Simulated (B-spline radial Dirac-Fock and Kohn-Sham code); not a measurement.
Compton profile of Rf⁷⁴⁺

System: the Rf⁷⁴⁺ ion in the configuration 1s2 2s2 2p6 3s2 3p6 3d10 4s2 (predicted ground configuration).

Calculated with an atomic code on a B-spline grid, using the impulse approximation on Dirac-Fock orbitals of the configuration average with a finite nucleus. pz is in atomic units of momentum; subshell profiles are per electron, for a selection of subshells; open shells are spread over both j values by their weights.

```
 pz   J total   J 2p3/2   J 3s1/2   J 3d3/2   J 4s1/2
  3    0.7099    0.0131    0.0425    0.0200    0.0564
  4    0.6771    0.0131    0.0394    0.0200    0.0440
  5    0.6437    0.0131    0.0358    0.0200    0.0324
  7    0.5849    0.0131    0.0278    0.0199    0.0169
 10    0.5160    0.0130    0.0166    0.0195    0.0111
 15    0.3928    0.0124   0.00602    0.0171   0.00848
 20    0.2719    0.0113   0.00380    0.0129   0.00288
 30    0.1326   0.00805   0.00317   0.00512   0.00125
 40   0.07008   0.00492   0.00139   0.00168  0.000704
 60   0.02463   0.00150  0.000164  0.000189  7.13e-05
100  0.006508  0.000151  0.000102  6.15e-06  3.52e-05
```

**Question.** What is the peak value J(0), and which subshell contributes most to it?

**Answer.** J(0) = 0.7639. The 4s1/2 subshell gives the largest part, 21 %.

Mean momentum ⟨p⟩ by subshell (a.u.): 1s1/2 145, 2s1/2 51.3, 2p1/2 65.7, 2p3/2 48.0, 3s1/2 25.3, 3p1/2 29.9, 3p3/2 24.8, 3d3/2 29.5, 3d5/2 28.2, 4s1/2 15.7.
